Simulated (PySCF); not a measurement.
Screening by computed properties: pick the candidate that meets the target.

Species are written as SMILES; each is one conformer at its optimised geometry, gas phase (atoms past krypton carry core potentials, spin–orbit coupling is left out); the electronic structure was computed with PySCF and density fitting.

Dipoles, sizes and rotational constants follow the conformer. The torsions of the flexible species, by atom-mapped SMILES:
- `[CH3:1][CH2:2][CH2:3][CH2:4][CH2:5][NH:6][GeH3:7]`: C1–C2–C3–C4 180°, C2–C3–C4–C5 180°, C3–C4–C5–N6 -179°, C4–C5–N6–Ge7 162°
- `[CH2:1]=[CH:2][SiH2:3][CH2:4][GeH2:5][F:6]`: C1–C2–Si3–C4 112°, C2–Si3–C4–Ge5 55°, Si3–C4–Ge5–F6 8°
- `[CH3:1][CH2:2][CH2:3][CH2:4][N:5]([CH3:6])[GeH3:7]`: C1–C2–C3–C4 179°, C2–C3–C4–N5 174°, C3–C4–N5–C6 -172°
- `[CH2:1]=[CH:2][N:3]=[C:4]=[O:5]`: C1–C2–N3–C4 1°
- `[Cl:1]/[CH:2]=[CH:3]\[C:4]([Cl:5])([Cl:6])[Cl:7]`: C2–C3–C4–Cl5 -61°
- `[CH3:1][c:2]1[cH:3][n:4][n:5][cH:6][c:7]1[CH:8]1[CH2:9][CH2:10]1`: C6–C7–C8–C9 -16°
- `[CH3:1][C:2]([CH3:3])([CH3:4])[GeH2:5][B:6]([F:7])[F:8]`: C1–C2–Ge5–B6 -63°, C2–Ge5–B6–F7 69°

The conformers of `O=S1(=O)OCCO1` aren't listed.

(1) Wanted: lowest triplet excitation (Tamm–Dancoff) between 4.7 eV and 5.2 eV (TDA PBE0/def2-SVPD) and smallest rotational constant below 2 GHz (PBE0-D3(BJ)/def2-SVP), at PBE0-D3(BJ)/def2-SVP geometries. Which candidate meets both?
A. `C=CN=C=O`
B. `CCCCC[NH][GeH3]`
C. `C(CCC)[N](C)[GeH3]`
D. `C=C[SiH2][CH2][GeH2][F]`

(2) Wanted: static isotropic polarisability below 95 au (PBE0/def2-SVPD) and dipole moment below 2.3 D (PBE0/def2-SVPD), at PBE0-D3(BJ)/def2-SVP geometries. Which candidate meets both?
A. `Cc1cnncc1C1CC1`
B. `Cl/C=C\C(Cl)(Cl)Cl`
C. `C=C[SiH2][CH2][GeH2][F]`
D. `CCCCC[NH][GeH3]`
E. `C[C](C)(C)[GeH2][B](F)F`

(3) Wanted: HOMO–LUMO gap above 6.6 eV (PBE0/def2-SVPD) and electronic spatial extent ⟨r²⟩ about the centre of nuclear charge above 2300 bohr² (PBE0/def2-SVPD), at PBE0-D3(BJ)/def2-SVP geometries. Which candidate meets both?
A. `CCCCC[NH][GeH3]`
B. `[CH2]([SiH2]C=C)[GeH2][F]`
C. `Cl/C=C\C(Cl)(Cl)Cl`
D. `C[C](C)(C)[GeH2][B](F)F`
E. `Cc1cnncc1C1CC1`
F. `CCCC[N](C)[GeH3]`

(4) Wanted: HOMO energy below -7.6 eV (PBE0/def2-SVPD) and lowest singlet excitation below 6 eV (TDDFT PBE0/def2-SVPD), at PBE0-D3(BJ)/def2-SVP geometries. Which candidate meets both?
A. `C=C[SiH2][CH2][GeH2][F]`
B. `C[O][Zr]([NH2])([NH2])[O]C`
C. `O=C=NC=C`
D. `CCCC[N](C)[GeH3]`
E. `C(=C/C(Cl)(Cl)Cl)/Cl`
F. `O=S1(=O)OCCO1`

Results:

(1) C. Computed values:
```
                species  lowest triplet excitation (Tamm–Dancoff)  smallest rotational constant
               C=CN=C=O                                   3.71 eV                     2.532 GHz
C=C[SiH2][CH2][GeH2][F]                                   4.17 eV                     0.876 GHz
     C(CCC)[N](C)[GeH3]                                   5.16 eV                     0.621 GHz
        CCCCC[NH][GeH3]                                   5.31 eV                     0.366 GHz
```

(2) B. Computed values:
| species | static isotropic polarisability | dipole moment |
| --- | --- | --- |
| Cl/C=C\C(Cl)(Cl)Cl | 92.0 au | 2.17 D |
| C=C[SiH2][CH2][GeH2][F] | 93.8 au | 2.41 D |
| C[C](C)(C)[GeH2][B](F)F | 96.0 au | 1.58 D |
| Cc1cnncc1C1CC1 | 103.3 au | 5.38 D |
| CCCCC[NH][GeH3] | 105.0 au | 0.82 D |

(3) A. Computed values:
| species | HOMO–LUMO gap | electronic spatial extent ⟨r²⟩ about the centre of nuclear charge |
| --- | --- | --- |
| Cc1cnncc1C1CC1 | 5.24 eV | 1455 bohr² |
| Cl/C=C\C(Cl)(Cl)Cl | 6.39 eV | 1480 bohr² |
| CCCC[N](C)[GeH3] | 6.52 eV | 1830 bohr² |
| C[C](C)(C)[GeH2][B](F)F | 6.78 eV | 1511 bohr² |
| CCCCC[NH][GeH3] | 6.94 eV | 2859 bohr² |
| [CH2]([SiH2]C=C)[GeH2][F] | 7.38 eV | 1338 bohr² |

(4) E. Computed values:
| species | HOMO energy | lowest singlet excitation |
| --- | --- | --- |
| O=S1(=O)OCCO1 | -9.08 eV | 7.46 eV |
| C(=C/C(Cl)(Cl)Cl)/Cl | -8.08 eV | 5.69 eV |
| C=C[SiH2][CH2][GeH2][F] | -7.90 eV | 6.56 eV |
| O=C=NC=C | -7.38 eV | 6.09 eV |
| C[O][Zr]([NH2])([NH2])[O]C | -6.71 eV | 5.19 eV |
| CCCC[N](C)[GeH3] | -6.13 eV | 5.43 eV |

Wall time of the runs with 8 to 22 atoms in the input: TDDFT PBE0/def2-SVPD (9 runs), 13 s to 10 min each; PBE0-D3(BJ)/def2-SVP geometry optimisation (4 runs), 18 s to 4.5 min each. They ran on one thread of various AMD EPYC and Arm Neoverse processors (where recorded). This isn't a like-for-like benchmark. Some hosts were shared with other jobs, which can slow a run.
